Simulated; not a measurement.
Two structures of CH₉ClSi₂, closed shell, reached by relaxing down either side of one saddle point (PBE0-D4/def2-TZVP). Energies are electronic, without zero-point energy. Program: an electronic-structure code. Basis: def2-TZVPP and def2-QZVPP. Cores are frozen in the correlated methods. Extrapolation: Hartree–Fock as exp(−7.88 √X), correlation as X^−2.97. First:

Si1  (-1.369, -1.585, -1.457)
Cl2  (0.617, -2.080, -1.250)
H3  (-1.860, -2.185, -2.719)
H4  (-1.481, -0.109, -1.511)
H5  (-2.115, -2.126, -0.299)
Si6  (0.545, 0.525, 1.602)
C7  (1.040, 1.552, 0.120)
H8  (1.611, -0.446, 1.963)
H9  (-0.705, -0.238, 1.325)
H10  (0.287, 1.398, 2.780)
H11  (1.247, 0.912, -0.740)
H12  (1.939, 2.133, 0.338)
H13  (0.244, 2.249, -0.153)
(Å)

Second:

| atom | x (Å) | y (Å) | z (Å) |
| --- | --- | --- | --- |
| Si1 | -1.1699 | -0.0350 | -1.3294 |
| Cl2 | 1.7083 | -1.7236 | 0.6162 |
| H3 | -0.7822 | -1.2271 | -2.1286 |
| H4 | -2.4411 | 0.5072 | -1.8832 |
| H5 | -1.4406 | -0.4781 | 0.0667 |
| Si6 | 0.8033 | -0.8757 | 2.2569 |
| C7 | 0.1702 | 1.2683 | -1.3662 |
| H8 | 1.7238 | -1.0154 | 3.4089 |
| H9 | -0.4670 | -1.5877 | 2.5180 |
| H10 | 0.5546 | 0.5548 | 1.9675 |
| H11 | 0.3441 | 1.6124 | -2.3882 |
| H12 | 1.1083 | 0.8672 | -0.9775 |
| H13 | -0.1118 | 2.1328 | -0.7611 |

Problem. Which bonds change from the first to the second?

Solution. CH₆Si ([CH3][SiH3]) + SiH₃Cl ([SiH3][Cl]) → CH₆Si ([CH3][SiH3]) + SiH₃Cl ([SiH3][Cl]); bonds formed: Si1–C7, Cl2–Si6; bonds broken: Si1–Cl2, Si6–C7.

Problem. Give the saddle point's structure and its height above each. (An estimate is asked for; the value comes from the calculation.)

Solution. By the calculation: 2.739 eV above the first and 2.739 eV above the second (CCSD(T) at an estimated basis limit (MP2 extrapolated from triple and quadruple zeta, plus CCSD(T) − MP2 in triple zeta)).
```
13
angstrom
Si -0.9498 -0.5430 -1.0196
Cl 0.9917 -1.9081 -0.2158
H -0.6068 -1.0907 -2.3478
H -1.8840 0.5859 -1.3452
H -1.7319 -1.3794 -0.0911
Si 0.4748 -0.0781 1.4159
C 0.3757 0.9063 -0.3928
H 1.8633 -0.2845 1.8753
H -0.5715 -1.0008 1.8927
H 0.0977 1.2326 2.0429
H 0.6222 0.7131 -1.4552
H 1.4328 0.9776 -0.0695
H -0.1144 1.8691 -0.2899
```

No T1 diagnostic of these runs exceeds 0.011.

Ligand swaps between two centres remove the fluorinated layer in thermal atomic layer etching, and scramble precursors in the gas phase.

Labels in which every atom is bracketed show which atoms are joined, not bond orders.

For scale, one of the runs: CCSD(T)/def2-TZVPP, 283 basis functions, launched by `dft run in.yaml --threads 8 --pin off --events-out ev --progress --plain --max-ram 19148MiB`. Hardware: 8 CPU threads of an Arm Neoverse V1, shared host. Wall time 110 s; peak host memory 7.5 GiB.
